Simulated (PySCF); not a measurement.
## Gas-phase XPS of `S=C=[N][Cu]<-[AsH3]`, computed

Compound: CH3AsCuNS (singlet state).
Geometry (PBE0-D3(BJ)/def2-SVP, Å), atoms numbered from 1 in this order:
```xyz
8
CH3AsCuNS angstrom
Cu    -0.0093    0.0138   -0.2460
As     0.0058   -0.0421    2.0233
H     -1.2981    0.1148    2.7656
H      0.8057    0.9855    2.7842
H      0.5097   -1.2704    2.7395
N     -0.0136    0.0559   -2.0596
C      0.0370    0.0384   -3.2465
S      0.1008    0.0184   -4.8444
```

Method: delta-SCF UKS SCAN, pcX-2 on the ionised atom (unc-x2c-TZVPall on a metal), pcseg-1 elsewhere, spin-free X2C (PySCF). Binding energies are ΔSCF values: E(core-ionised, relaxed orbitals) − E(ground state) at a fixed geometry, referred to the vacuum level.

Question: List the computed XPS lines with their assignment.

Answer: 
```csv
atom(s),bonded to,level,binding energy (eV),2p1/2 (eV),count
S8,C,S 1s,2475.45,–,1
Cu1,N and As,Cu 2p3/2,938.54,959.20,1
N6,C and Cu,N 1s,403.48,–,1
C7,N and S,C 1s,291.39,–,1
```

Question: What is the longest wavelength that can ionise C 1s of C7 vertically?

Answer: λ = hc/E = 12398.42 eV Å / 291.39 eV = 42.549 Å.

Question: Which effective nuclear charge Zeff reproduces each element's mean 1s value in the hydrogen-like formula E = 13.606 eV × Zeff²?

Answer: C (Z = 6): mean 291.4 eV, Zeff = 4.63, Z − Zeff = 1.37; N (Z = 7): mean 403.5 eV, Zeff = 5.45, Z − Zeff = 1.55; S (Z = 16): mean 2475.4 eV, Zeff = 13.49, Z − Zeff = 2.51. Means run over the listed sites, weighted by atom count.

Not every level is listed. Spin–orbit and ligand-field terms were added within each 2p shell after the spin-free SCF. 2p1/2 minus 2p3/2 (ligand field included): Cu 20.66 eV. Satellites of the metal's 2p lines aren't described. No level of arsenic is listed. Geometry: PBE0-D3(BJ)/def2-SVP; no solvent, vibrations or thermal averaging. Metal 2p energies of this one-determinant scheme are less reliable than its 1s energies.

Timing: the PySCF run behind this (8 atoms in its input) took 40 s (wall time) on one thread of Arm Neoverse V2, with a peak memory of 0.5 GiB. The host was shared with other jobs, which can slow a run.
